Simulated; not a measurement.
Two isomers of FH4InOSSi: A = `[F][In]([SH])[O][SiH3]`, B = `[OH][InH][S][SiH2]F`.

Gas-phase electronic energies from the program, PBE0-D4/def2-TZVP geometries. CBS: MP2 limit from def2 TZ/QZ plus the TZ coupled-cluster correction, frozen cores. DFT in def2-TZVPP. B3LYP here is the variant with VWN-RPA as its local correlation; programs differ in this. def2 core potentials past Kr. For In outer-core shells are correlated without core-valence functions, which leaves a few kJ/mol of doubt a bond. One conformer a species, not always the lowest. Close contacts that the SMILES don't draw, and that count in the energies: F···In 2.62 Å in `[OH][InH][S][SiH2]F`.

**Question.** Which isomer does CCSD(T)/CBS put lower? Give the gap. (An estimate is asked.)

**Answer.** The calculation gave: B, by 12.4 kcal/mol.

**Question.** Give E(B) − E(A) in kcal/mol with PBE0-D4, B3LYP, B3LYP-D4, CCSD(T)/def2-SVP, r2SCAN-D4, MP2/def2-TZVPP, PBE-D4. (An estimate is asked.)

**Answer.** The calculation gave: PBE0-D4 -14.0, B3LYP -9.3, B3LYP-D4 -10.8, CCSD(T)/def2-SVP -8.3, r2SCAN-D4 -13.4, MP2/def2-TZVPP -12.6, PBE-D4 -13.6. None reverses the order clearly.

**Question.** Does the order hold for the free energy at 298.15 K (harmonic terms from PBE0-D4)? (An estimate is asked.)

**Answer.** Computed: Yes: G(B) − G(A) = -10.4 kcal/mol, for one conformer each. Modes under 60 cm⁻¹, often nearly free rotors, make the harmonic entropy too high.

Largest T1 diagnostic: 0.015.

At CCSD(T), def2-SVP lies +4.2 kcal/mol from the extrapolated value and def2-TZVPP +1.0 kcal/mol. In def2-TZVPP, CCSD(T) changes the Hartree–Fock value by −4.8 kcal/mol (the triples alone add −0.6 kcal/mol) and MP2 changes it by −5.9 kcal/mol.

Wall times of runs on species here (9 atoms): PBE-D4/def2-TZVPP single point (2 runs), 3.1 to 4.4 s each; PBE0-D4/def2-TZVPP single point (2 runs), 5 to 6.5 s each; B3LYP-D4/def2-TZVPP single point (2 runs), 7.5 to 10 s each; CCSD(T)/def2-SVP single point (2 runs), 8.5 to 13 s each; PBE0-D4/def2-TZVP vibrational analysis (2 runs), 3 to 4.4 min each; CCSD(T)/def2-TZVPP single point (2 runs), 4.9 to 7.3 min each. They ran on 4 threads of Arm Neoverse N1 or Arm Neoverse V2. The hosts were shared, and the program was a development build.
